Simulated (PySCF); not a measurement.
# Removing an electron from Cu(SMe2)(OH)

Species: Cu(SMe2)(OH), C2H7CuOS (singlet state).
Z-matrix (Å and degrees, PBE0-D3(BJ)/def2-SVP geometry), rows numbered from 1:
```
Cu
S   1  2.1758
C   2  1.8094  1  105.24
C   2  1.8098  1  104.98  3  -105.56
H   3  1.0982  2  110.98  1   -50.98
H   3  1.0994  2  109.73  1  -173.54
H   3  1.0979  2  106.71  1    68.03
H   4  1.0982  2  110.93  1    51.41
H   4  1.0994  2  109.74  1   173.87
H   4  1.0977  2  106.74  1   -67.59
O   1  1.7781  2  176.74  3    56.00
H  11  0.9630  1  110.00  3  -133.33
```

Level: wB97X-D/def2-SVPD (PySCF). Frontier orbitals with their largest atomic shares (Löwdin; up to four atoms above 4 %):

```tsv
orbital	ε (eV)	main atoms
HOMO−3	-9.59	Cu1 99 %
HOMO−2	-9.21	Cu1 78 %, O11 13 %
HOMO−1	-8.15	Cu1 51 %, O11 37 %, S2 5 %, H12 4 %
HOMO	-7.95	?
LUMO	1.19	Cu1 44 %, S2 18 %, C3 8 %, C4 8 %
LUMO+1	1.25	S2 46 %, Cu1 21 %, C3 9 %, C4 9 %
LUMO+2	1.64	Cu1 38 %, S2 37 %, C4 5 %, C3 5 %
```

Problem. What vertical ionisation energy does ΔSCF give, and how far is −ε(HOMO) from it?

Solution. ΔSCF: 8.17 eV (788 kJ/mol; threshold wavelength 152 nm); ⟨S²⟩ of the doublet left behind is 0.757, against 0.75 for a pure doublet. −ε(HOMO) is 7.95 eV, 0.22 eV below it. For the exact functional −ε(HOMO) would equal the first vertical ionisation energy; wB97X-D (range-separated hybrid) comes within 0.22 eV of that here. Holes in the HOMO−1 and HOMO−2 were tried too where these lie within 1.2 eV of the HOMO; the lowest converged state counts.

Problem. On which atoms does the HOMO lie?

Solution. O11 (oxygen bonded to Cu and H) 64 %, Cu1 (copper bonded to O and S) 28 %, H12 (hydrogen on oxygen) 6 %, so more than half of it is on one atom. The HOMO−1 lies 0.20 eV lower.

Problem. How many of the 15 lowest singlet excitations (vertical TDDFT, same level) lie below the ionisation energy?

Solution. All 15; they run from 4.76 to 6.35 eV.

Problem. What total energies stand behind the ΔSCF value?

Solution. E(N) = -2193.93476 Eh and E(N − 1) = -2193.63450 Eh at the same geometry, 0.30026 Eh apart.

Problem. What kinetic energy would electrons from this vertical process carry with He II light (40.814 eV)?

Solution. 40.81 − 8.17 = 32.64 eV.

Problem. Shift the occupied levels rigidly so that −ε(HOMO) equals the ΔSCF value. What binding energies result?

Solution. The shift is +0.22 eV: HOMO 8.17, HOMO−1 8.37, HOMO−2 9.43, HOMO−3 9.81 eV. A rigid shift is only a rough guide to the deeper ionisations.

Isolated species at its PBE0-D3(BJ)/def2-SVP geometry, gas phase.

wB97X-D is run here without its empirical dispersion term; that term would change no orbital, density or response property at a fixed geometry.

Time and hardware: the TDDFT wB97X-D/def2-SVPD run behind this (12 atoms in its input) took 1.8 min on one thread of Arm Neoverse V1, with a peak memory of 0.94 GiB. The host was shared, so the time is rough.
